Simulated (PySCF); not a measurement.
H8Al2N2, singlet, geometry from GFN2-xTB (such geometries of metal compounds can be far from the true shape), with bond 4-3 at 1.25 times its length.

The PySCF input:
```python
from pyscf import gto, scf

mol = gto.M(
    atom='''
Al    1.399493   -0.054265   -0.082748
Al   -1.401114    0.052967   -0.049454
N     0.053378    1.372656    0.069067
H     0.082415    2.375347   -0.717810
H     0.079746    1.767903    1.014101
H     2.233194   -0.072631    1.225117
H     2.028186   -0.092765   -1.492921
N    -0.051338   -1.371023    0.097289
H    -0.089804   -2.185373   -0.515584
H    -0.054429   -1.747634    1.050264
H    -2.202497    0.097205    1.277850
H    -2.064208    0.063927   -1.444270
''',
    basis='3-21g',
    charge=0,
    spin=0,
    verbose=4,
)

mf = scf.RHF(mol)
mf.kernel()
mo_i, mo_e, stable_i, stable_e = mf.stability(internal=True, external=True, return_status=True, nroots=6, tol=1e-6)
print('internally stable:', stable_i, ' externally stable:', stable_e)
if not stable_e:
    umf = mf.to_uhf() if not hasattr(mf, 'xc') else mf.to_uks()
    umf.scf_summary = {}
    umf.kernel(umf.make_rdm1(mo_e, umf.mo_occ))
```

**Question.** Give the dipole moment at the level HF/3-21G in PySCF.

**Answer.** 0.66 D

**Question.** What is the computed nuclear repulsion energy (HF/3-21G)?

**Answer.** 218.1777 Eh

**Question.** What is the computed number of basis functions (HF/3-21G)?

**Answer.** 60

**Question.** Estimate the Mulliken (on the basis functions themselves) charges in atom order that HF/3-21G returns for this input.

**Answer.** Al1 1.05, Al2 1.05, N3 -1.09, H4 0.30, H5 0.36, H6 -0.31, H7 -0.31, N8 -1.16, H9 0.36, H10 0.36, H11 -0.31, H12 -0.31

**Question.** Estimate the HOMO energy that HF/3-21G returns for this input.

**Answer.** -11.04 eV
